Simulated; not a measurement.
`O=C1O[Si]1(F)F` and `O=C1O[SiH]1F` differ in one atom or group.

PBE0-D4/def2-TZVP geometries, multiplicity 1.

```tsv
property	`O=C1O[Si]1(F)F`
zero-point energy (PBE0-D4/def2-TZVP) / kJ/mol	49.3
HOMO–LUMO gap (B3LYP/def2-TZVPP) / eV	6.38
LUMO energy (ωB97M-V/def2-TZVPP) / eV	0.80
LUMO energy (PBE0/def2-TZVPP) / eV	-1.54
size of the dipole moment (ωB97M-V/def2-TZVPP) / D	2.20
ideal-gas entropy at 298 K and 1 bar (rigid rotor, harmonic PBE0-D4/def2-TZVP) / J/(mol·K)	323
```

Question: Give the same properties after the change, and the shifts. (Best estimate.)

Answer: The calculation gave: 
| property | `O=C1O[SiH]1F` | shift |
| --- | --- | --- |
| zero-point energy (PBE0-D4/def2-TZVP) / kJ/mol | 62.8 | 13.5 |
| HOMO–LUMO gap (B3LYP/def2-TZVPP) / eV | 6.07 | -0.31 |
| LUMO energy (ωB97M-V/def2-TZVPP) / eV | 0.69 | -0.11 |
| LUMO energy (PBE0/def2-TZVPP) / eV | -1.32 | 0.22 |
| size of the dipole moment (ωB97M-V/def2-TZVPP) / D | 3.46 | 1.26 |
| ideal-gas entropy at 298 K and 1 bar (rigid rotor, harmonic PBE0-D4/def2-TZVP) / J/(mol·K) | 303 | -20 |

With PBE0 the HOMO rises by 0.55 eV and the LUMO rises by 0.22 eV, so the gap narrows by about 0.33 eV. PBE moves the HOMO by 0.51 eV and ωB97M-V by 0.56 eV. Dipoles are sizes alone; their direction can turn.

B3LYP here is the variant with VWN-RPA as its local correlation; programs differ in this.

Positive LUMOs are unbound, so they and the gaps depend on the basis.

Wall times of runs on species here (6 atoms): PBE0-D4/def2-TZVPP single point (2 runs), 2.5 to 3.3 s each; B97M-V/def2-TZVPP single point (2 runs), 8.5 to 10 s each; wB97M-V/def2-TZVPP single point (2 runs), 10 to 13 s each; PBE0-D4/def2-TZVP relaxation (2 runs), 39 to 42 s each; PBE0-D4/def2-TZVP vibrational analysis (2 runs), 88 s to 2 min each. They ran on 2 threads of Arm Neoverse V1. The hosts were shared, so the times are rough. The program was a development build.
